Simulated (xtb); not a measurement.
C$_{7}$H$_{8}$CuN, triplet, at the geometry of the source list (GFN-xTB shapes and energies of metal compounds can be far from the true ones) (the multiplicity is a formal guess); xtb 6.7.1 with GFN2-xTB.

Input for xtb:
```
$ xtb mol.xyz --gfn 2 --uhf 2 --json

# file mol.xyz
17

Cu    -0.15700000    -0.05940000    -0.22970000
C     -2.08770000    -0.64720000    -0.99490000
C     -1.12710000    -1.60180000    -1.39060000
C     -0.17370000    -0.95050000    -2.20060000
C     -0.54490000     0.40630000    -2.30600000
C     -1.72780000     0.59380000    -1.56120000
H     -2.98270000    -0.84810000    -0.42900000
H     -1.16110000    -2.65790000    -1.17820000
H      0.64870000    -1.42200000    -2.71350000
H     -0.05480000     1.14980000    -2.91310000
H     -2.29980000     1.50530000    -1.50130000
C      2.20380000     0.85620000     3.28850000
N      1.44550000     0.56290000     2.16050000
C      0.81160000     0.31330000     1.21620000
H      2.13080000     1.92260000     3.50960000
H      3.24720000     0.59390000     3.10520000
H      1.82920000     0.28290000     4.13840000
```

Task: Predict the main parts of the log of this xtb run.

Result: 
```
   ID    Z sym.   atoms
    1   29 Cu     1
    2    6 C      2-6, 12, 14
    3    1 H      7-11, 15-17
    4    7 N      13

           -------------------------------------------------
          |                Calculation Setup                |
           -------------------------------------------------

molecular fragmentation (1/2 indicates fragments):
11111111111222222
# atoms in fragment 1/2:    11     6
 fragment masses (1/2) :      128.64       41.05
CMA distance (Bohr)    :   7.657
constraining FC (au)   :  0.0500

           -------------------------------------------------
          |                 G F N 2 - x T B                 |
           -------------------------------------------------

          ...................................................
          :                      SETUP                      :
          :.................................................:
          :  # basis functions                  50          :
          :  # atomic orbitals                  49          :
          :  # shells                           27          :
          :  # electrons                        52          :
          :  max. iterations                   250          :
          :  Hamiltonian                  GFN2-xTB          :
          :  restarted?                      false          :
          :  GBSA solvation                  false          :
          :  PC potential                    false          :
          :  electronic temp.          300.0000000     K    :
          :  accuracy                    1.0000000          :
          :  -> integral cutoff          0.2500000E+02      :
          :  -> integral neglect         0.1000000E-07      :
          :  -> SCF convergence          0.1000000E-05 Eh   :
          :  -> wf. convergence          0.1000000E-03 e    :
          :  Broyden damping             0.4000000          :
          :  net charge                          0          :
          :  unpaired electrons                  2          :
          ...................................................

 iter      E             dE          RMSdq      gap      omega  full diag
   1    -25.9791310 -0.259791E+02  0.395E+00    0.00       0.0  T
   2    -25.8304398  0.148691E+00  0.396E+00    0.00       1.0  T
   3    -25.9841733 -0.153733E+00  0.253E+00    0.00       1.0  T
   4    -26.0444703 -0.602970E-01  0.134E+00    0.00       1.0  T
   5    -25.8896344  0.154836E+00  0.232E+00    0.01       1.0  T
   6    -26.0386677 -0.149033E+00  0.887E-01    0.00       1.0  T
   7    -26.0543561 -0.156884E-01  0.343E-01    0.00       1.0  T
   8    -26.0517204  0.263577E-02  0.446E-01    0.00       1.0  T
   9    -26.0461484  0.557193E-02  0.571E-01    0.00       1.0  T
  10    -25.9869835  0.591649E-01  0.148E+00    0.01       1.0  T
  11    -26.0460828 -0.590992E-01  0.553E-01    0.00       1.0  T
  12    -26.0504015 -0.431880E-02  0.423E-01    0.00       1.0  T
  13    -26.0499179  0.483618E-03  0.432E-01    0.00       1.0  T
  14    -26.0541009 -0.418297E-02  0.219E-01    0.00       1.0  T
  15    -26.0516687  0.243216E-02  0.354E-01    0.00       1.0  T
  16    -26.0546522 -0.298347E-02  0.169E-01    0.00       1.0  T
  17    -26.0550199 -0.367727E-03  0.131E-01    0.00       1.0  T
  18    -26.0550400 -0.200501E-04  0.126E-01    0.00       1.0  T
  19    -26.0554625 -0.422484E-03  0.519E-02    0.00       1.0  T
  20    -26.0555360 -0.735553E-04  0.136E-02    0.00       1.8  T
  21    -26.0554764  0.596000E-04  0.446E-02    0.00       1.0  T
  22    -26.0555378 -0.613759E-04  0.658E-03    0.00       3.7  T
  23    -26.0555389 -0.106051E-05  0.290E-03    0.00       8.4  T
  24    -26.0555390 -0.118035E-06  0.236E-03    0.00      10.3  T
  25    -26.0555387  0.300157E-06  0.375E-03    0.00       6.5  T
  26    -26.0555391 -0.446630E-06  0.130E-04    0.00     186.8  T
  27    -26.0555391  0.636640E-07  0.142E-03    0.00      17.1  T
[...]
         :: total energy             -25.641710854292 Eh    ::
[...]
                  HL-Gap            0.0000031 Eh            0.0001 eV
             Fermi-level           -0.2672296 Eh           -7.2717 eV

     #   Z          covCN         q      C6AA      α(0)
     1  29 Cu       4.435     0.224   145.755    27.491
     2   6 C        3.730    -0.049    21.544     6.626
     3   6 C        3.728    -0.049    21.555     6.628
     4   6 C        3.725    -0.049    21.558     6.630
     5   6 C        3.725    -0.049    21.556     6.629
     6   6 C        3.728    -0.049    21.553     6.628
     7   1 H        0.926     0.032     2.562     2.503
     8   1 H        0.926     0.032     2.563     2.504
     9   1 H        0.926     0.031     2.565     2.505
    10   1 H        0.926     0.032     2.564     2.504
    11   1 H        0.926     0.032     2.563     2.504
    12   6 C        3.684    -0.024    21.211     6.594
    13   7 N        1.821    -0.104    24.044     7.266
    14   6 C        1.796    -0.157    35.696     9.656
    15   1 H        0.924     0.049     2.330     2.387
    16   1 H        0.924     0.049     2.330     2.387
    17   1 H        0.924     0.049     2.330     2.387

 Mol. C6AA /au·bohr⁶  :       3931.092721
 Mol. C8AA /au·bohr⁸  :     124487.205987
 Mol. α(0) /au        :        103.826820

Wiberg/Mayer (AO) data.
largest (>0.10) Wiberg bond orders for each atom

 ---------------------------------------------------------------------------
     #   Z sym  total        # sym  WBO       # sym  WBO       # sym  WBO
 ---------------------------------------------------------------------------
     1  29 Cu   1.847 --    14 C    0.908     2 C    0.181     6 C    0.178
                             3 C    0.177     5 C    0.175     4 C    0.174
     2   6 C    3.779 --     6 C    1.261     3 C    1.260     7 H    0.971
                             1 Cu   0.181
     3   6 C    3.780 --     4 C    1.264     2 C    1.260     8 H    0.971
                             1 Cu   0.177
     4   6 C    3.781 --     3 C    1.264     5 C    1.264     9 H    0.971
                             1 Cu   0.174
     5   6 C    3.782 --     6 C    1.264     4 C    1.264    10 H    0.971
                             1 Cu   0.175
     6   6 C    3.782 --     5 C    1.264     2 C    1.261    11 H    0.971
                             1 Cu   0.178
     7   1 H    0.999 --     2 C    0.971
     8   1 H    0.999 --     3 C    0.971
     9   1 H    0.999 --     4 C    0.971
    10   1 H    0.999 --     5 C    0.971
    11   1 H    0.999 --     6 C    0.971
    12   6 C    3.979 --    13 N    1.049    15 H    0.961    16 H    0.961
                            17 H    0.961
    13   7 N    3.222 --    14 C    2.140    12 C    1.049
    14   6 C    3.208 --    13 N    2.140     1 Cu   0.908
    15   1 H    0.983 --    12 C    0.961
    16   1 H    0.983 --    12 C    0.961
    17   1 H    0.983 --    12 C    0.961
 ---------------------------------------------------------------------------

Topologies differ in total number of bonds
Writing topology from bond orders to xtbtopo.mol

molecular dipole:
                 x           y           z       tot (Debye)
 q only:        0.149       0.060       0.225
   full:       -0.128      -0.045      -0.188       0.589
molecular quadrupole (traceless):
                xx          xy          yy          xz          yz          zz
 q only:       -0.136       0.480      -1.195       1.831       0.706       1.331
  q+dip:       -0.074       0.395      -0.984       1.501       0.563       1.059
   full:       -0.126       0.482      -1.198       1.825       0.702       1.325

           -------------------------------------------------
          | TOTAL ENERGY              -25.641710854292 Eh   |
          | GRADIENT NORM               0.167774678067 Eh/α |
          | HOMO-LUMO GAP               0.000083687200 eV   |
           -------------------------------------------------

normal termination of xtb
```
